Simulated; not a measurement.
A nucleus of charge 13.7 with 12 electrons, configuration [Ne] 3s2.

All-electron calculation, scalar-relativistic Kohn-Sham, SCAN, spin-unpolarised, spherical densities, finite nucleus; meta-GGA in the generalised Kohn-Sham scheme; Fermi nuclear charge, rms radius 3.061 fm. Program: a radial shooting solver on a logarithmic mesh with Libxc functionals.

Energy parts (eV):
| part | energy |
|---|---|
| total | -7475.436 |
| kinetic | 7493.667 |
| electron-nucleus | -17654.932 |
| Hartree | 3222.942 |
| exchange-correlation | -537.113 |

Orbitals (lengths in bohr, moments of r in powers of bohr):
orbital  occ.  eigenvalue (eV)     <r>
1s          2        -1729.459  0.1138
2s          2        -150.7470  0.5810
2p          6        -106.5798  0.5532
3s          2         -24.2574   2.070

The highest occupied level is 3s at -24.257 eV. Summed over all electrons, <r^2> = 12.96 bohr^2, which gives a Langevin (diamagnetic) susceptibility term of -10.3 x 10^-6 cm^3/mol. The electron density at the nucleus is 1783 e/bohr^3 (large components only).

Run time: the run behind this needed 0.14 s of wall time on one thread (processor not recorded).
